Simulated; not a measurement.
Task: The table gives one normalised radial function P(r) = r R(r) of Rf4+ in [Rn] 5f14 (r in bohr). Method: non-relativistic Kohn-Sham, PBE, spin-polarised, spherical densities, point nucleus; relativity is left out, which matters for an element this heavy; computed with a radial shooting solver on a logarithmic mesh with Libxc functionals.

| r | P |
|---|---|
| 0.0008651 | 0.0000 |
| 0.001163 | 0.0000 |
| 0.001551 | 0.0001 |
| 0.002086 | 0.0002 |
| 0.002782 | 0.0004 |
| 0.00374 | 0.0009 |
| 0.004988 | 0.0021 |
| 0.006707 | 0.0048 |
| 0.008945 | 0.0106 |
| 0.01203 | 0.0232 |
| 0.01604 | 0.0479 |
| 0.02157 | 0.0962 |
| 0.029 | 0.1810 |
| 0.03867 | 0.3068 |
| 0.05199 | 0.4649 |
| 0.06935 | 0.5792 |
| 0.09324 | 0.5208 |
| 0.1244 | 0.1692 |
| 0.1672 | -0.4206 |
| 0.223 | -0.8121 |
| 0.2998 | -0.5195 |
| 0.3999 | 0.4104 |
| 0.5376 | 1.2727 |
| 0.717 | 1.3585 |
| 0.964 | 0.8425 |
| 1.296 | 0.3232 |
| 1.729 | 0.0776 |
| 2.324 | 0.0096 |
| 3.1 | 0.0006 |
| 4.168 | 0.0000 |

Which n and l does it have? It may be an empty orbital.

Result: n = 5, l = 2: the number of nodes gives n - l - 1 = 2, the rise at small r (about r^(l+1)) gives l, and the extent must fit the shell. The curve is that of 5d. 5d: eigenvalue -212.01 eV, 2 radial nodes at r = 0.136, 0.357 bohr, <r> = 0.693 bohr, 90 % of the charge inside 1.00 bohr.

The calculation behind this needed 0.3 s of wall time on one thread (processor not recorded).
